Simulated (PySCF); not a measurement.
Mo(CO)6, C₆MoO₆ (singlet state).
Geometry (PBE0-D3(BJ)/def2-SVP, Å), atoms numbered from 1 in this order:
```
atom  x, y, z in Å
Mo1    0.0035   -0.0040    0.0018
C2    -0.0179   -0.0152    2.0545
O3    -0.0327   -0.0209    3.1956
C4     0.0210    0.0091   -2.0508
O5     0.0292    0.0176   -3.1920
C6     2.0564   -0.0008    0.0206
O7     3.1977    0.0005    0.0309
C8    -2.0489   -0.0088   -0.0194
O9    -3.1901   -0.0126   -0.0330
C10    0.0004    2.0486    0.0135
O11   -0.0026    3.1898    0.0205
C12    0.0065   -2.0571   -0.0079
O13    0.0080   -3.1982   -0.0122
```

Computed with PySCF 2.14.0, PBE0-D3(BJ)/def2-SVP geometry optimisation, gas phase, def2 core potentials past Kr.

**Question.** Which atoms are bound to Mo1, and at what distances?

**Answer.** 6 atoms: C8 2.053 Å, C10 2.053 Å, C4 2.053 Å, C2 2.053 Å, C6 2.053 Å, C12 2.053 Å. The nearest atom not counted as bound is O9, at 3.19 Å (others tie with it).

**Question.** List the angles at Mo1.

**Answer.** 
| angle | degrees | distance of the outer atoms (Å) |
| --- | --- | --- |
| C10–Mo1–C12 | 179.9 | 4.11 |
| C6–Mo1–C8 | 179.9 | 4.11 |
| C2–Mo1–C4 | 179.9 | 4.11 |
| C4–Mo1–C12 | 90.1 | 2.91 |
| C2–Mo1–C6 | 90.1 | 2.91 |
| C8–Mo1–C10 | 90.0 | 2.90 |
| C4–Mo1–C6 | 90.0 | 2.90 |
| C6–Mo1–C12 | 90.0 | 2.90 |
| C6–Mo1–C10 | 90.0 | 2.90 |
| C2–Mo1–C8 | 90.0 | 2.90 |
| C2–Mo1–C10 | 90.0 | 2.90 |
| C2–Mo1–C12 | 90.0 | 2.90 |
| C4–Mo1–C10 | 90.0 | 2.90 |
| C8–Mo1–C12 | 89.9 | 2.90 |
| C4–Mo1–C8 | 89.9 | 2.90 |

**Question.** What is the shape at Mo1?

**Answer.** Octahedral: the three widest angles are 179.9°, 179.9° and 179.9°, the others run from 89.9° to 90.1°.

**Question.** What are the other bond lengths?

**Answer.** C2–O3 and 5 like bonds 1.141 Å.

**Question.** Give some angles away from the centre.

**Answer.** Mo1–C2–O3 179.9°.

**Question.** What are the rotational constants (commonest isotopes, rigid rotor)?

**Answer.** A = 591.4, B = 591.2, C = 590.8 MHz: a spherical top.

Point group: Oh (every atom within 0.08 Å of its image). Charge 0, singlet. Whether it is a minimum is left open (no frequencies).

Cost: the PBE0-D3(BJ)/def2-SVP geometry optimisation behind this (13 atoms in its input) needed 2.4 min of wall time on 2 threads of Intel Xeon Platinum 8488C, with a peak memory of 1 GiB. The host was shared with other jobs.
